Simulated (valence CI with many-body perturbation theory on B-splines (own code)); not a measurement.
Values are calculated unless marked as measured or tabulated.
Hyperfine factors and g values of Hs⁶⁸⁺

Method: valence CI with perturbative core correlation (CI+MBPT): four valence electrons over a frozen Dirac-Fock core [Kr], radial functions for each j: 9 s, 9 p, 10 d, 8 f, 5 g, 3 h, 1 i, with the one-electron correlation potential Σ1 (screened to all orders), the two-electron term Σ2, the three-electron term Σ3, Breit, model QED; selected single and double excitations, second order for the rest (own B-spline code, finite nucleus).

No measured spectrum was set against this ion. As an estimate, large intervals hold to a few tenths of a per cent, small ones and those within an open d or f shell to about a per cent. The list stops below the first excitations out of the core. Only levels of the ground parity were solved; by the run's estimate the other parity begins above the list, which can be wrong where configurations are misplaced.

A/g_I is the dipole constant over the nuclear g factor μ/I (μ in nuclear magnetons, uniformly magnetised nucleus), B/Q the quadrupole constant per barn. Both hold the static response of the core; the bare values leave it out. Large factors of s and p1/2 electrons are usually good to 5 to 10 %; those of open d and f shells near neutrality can be off by tens of per cent, and small factors of p3/2, d and f electrons come from cancelling terms and can be off by a factor of two or in sign, in half-filled shells by more. B is blank for J = 1/2, where it vanishes, and for nearly pure S terms. Energies count from the lowest level. Levels with J = 0 are left out.

Levels are named by their leading jj configuration (3d3/2^4 stands for four electrons in 3d with j = 3/2), which in mixed levels can hold well under half, so a name can repeat and another be missing.

```json
{"Level": "(4d3/2^3 4d5/2) J=1", "E (cm⁻¹)": "1015400", "g": "1.490", "A/g_I (MHz)": "-20600", "A/g_I bare": "-15500", "B/Q (MHz/b)": "20100", "B/Q bare": "19100"}
{"Level": "(4d3/2^3 4d5/2) J=4", "E (cm⁻¹)": "1082400", "g": "1.044", "A/g_I (MHz)": "77100", "A/g_I bare": "78200", "B/Q (MHz/b)": "-5340", "B/Q bare": "-6790"}
{"Level": "(4d3/2^3 4d5/2) J=2", "E (cm⁻¹)": "1104300", "g": "1.161", "A/g_I (MHz)": "51500", "A/g_I bare": "53600", "B/Q (MHz/b)": "101000", "B/Q bare": "98000"}
{"Level": "(4d3/2^3 4d5/2) J=3", "E (cm⁻¹)": "1119100", "g": "1.081", "A/g_I (MHz)": "69600", "A/g_I bare": "71100", "B/Q (MHz/b)": "78800", "B/Q bare": "75700"}
```

Time and hardware: the calculation behind this took 2.4 min of wall time on one thread of AMD EPYC 7R43 (Zen 3). The host was shared with other jobs.
